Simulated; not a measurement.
HOSi, charge +1, singlet, at a GFN2-xTB geometry (a state made from the parent by changing its charge); CCSD(T)/cc-pVDZ.

Here is a job for the program.
Input:
```yaml
crystal:
  periodic: [false, false, false]
  atoms:
    - {symbol: O, position_ang: [-0.00000000, -0.00000000, -1.02917939]}
    - {symbol: Si, position_ang: [0.00000000, 0.00000000, 0.45228432]}
    - {symbol: H, position_ang: [0.00000000, 0.00000000, 1.90145462]}
basis:
  gaussian:
    orbitals: cc-pVDZ
total_charge: 1
magnetization: {spin_polarized: false}
correlation: {method: ccsd_t}
```

The log (banner, timings and long lists left out):

```
Functional definition: HF
356 factors; integrals over basis functions are off by at most 1.4e-3 eV
mean field evaluation 1: about -9891.5228 eV, gradient 7.8e1 eV
mean field evaluation 2: about -9891.5263 eV, gradient 7.8e1 eV
mean field evaluation 4: about -9904.6569 eV, gradient 8.1e0 eV
mean field evaluation 8: about -9904.8789 eV, gradient 5.2e-4 eV
mean field evaluation 16: about -9904.8726 eV, gradient 2.3e-1 eV
mean field evaluation 32: about -9890.1472 eV, gradient 3.9e-3 eV
mean field -9904.87892107 eV, -363.9975865813 hartree, gradient 9.2e-7 eV, S^2 0.000000; 0 other end points of the search recorded, 0 dependent functions left out
6 core orbitals not correlated
reference -9904.87892107 eV, -363.9975865813 hartree; 5, 5 occupied and 26, 26 virtual orbitals, 356 factors
second order -7.67180657 eV of doubles, -0.00000000 eV of singles
cycle   1  -7.17613659 eV  change    5.0e-1 eV  update   1.6e-1
cycle   2  -7.60526367 eV  change   -4.3e-1 eV  update   7.1e-2
cycle   3  -7.75090206 eV  change   -1.5e-1 eV  update   3.3e-2
cycle   4  -7.73622367 eV  change    1.5e-2 eV  update   7.6e-3
cycle   5  -7.73482732 eV  change    1.4e-3 eV  update   2.0e-3
cycle   6  -7.73591975 eV  change   -1.1e-3 eV  update   8.3e-4
cycle   7  -7.73571612 eV  change    2.0e-4 eV  update   2.7e-4
cycle   8  -7.73570675 eV  change    9.4e-6 eV  update   1.5e-4
cycle   9  -7.73574073 eV  change   -3.4e-5 eV  update   4.9e-5
cycle  10  -7.73571243 eV  change    2.8e-5 eV  update   1.4e-5
cycle  11  -7.73571316 eV  change   -7.4e-7 eV  update   3.7e-6
perturbative correction -0.34699381 eV, -0.0127517872 hartree
Total energy: -9912.96162804 eV, -364.2946205838 hartree
```
